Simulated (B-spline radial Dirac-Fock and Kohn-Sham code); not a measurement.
**Satellites and hypersatellites of the K lines of Fm⁶⁵⁺**

System: the Fm⁶⁵⁺ ion in the configuration [Ar] 3d10 4s2 4p5.

Method: multi-electron Dirac-Fock with separately optimised hole states, Breit and Lamb-shift corrections added in first order. Computed with a radial B-spline solver. Each two-hole energy is an average over J within one jj subconfiguration, not an observable level; in light atoms, where LS coupling holds, the j-resolved values are not observed lines, and for a K spectator the Kα1 hypersatellite is nearly forbidden. Correlation and solid-state effects are left out.

Lines without a spectator: Kα2 (K-L2) 115304.1 eV, Kβ3 (K-M2) 135343.4 eV. Shifts in eV with one spectator hole (a dash: not computed, or left out as unreliable):

```
spectator hole      Kα2      Kβ3
        K (1s)  +1640.5  +2170.8
    L2 (2p1/2)   +246.1        –
    M2 (3p1/2)        –   +116.4
    M4 (3d3/2)    +7.04        –
    M5 (3d5/2)    +0.14        –
```
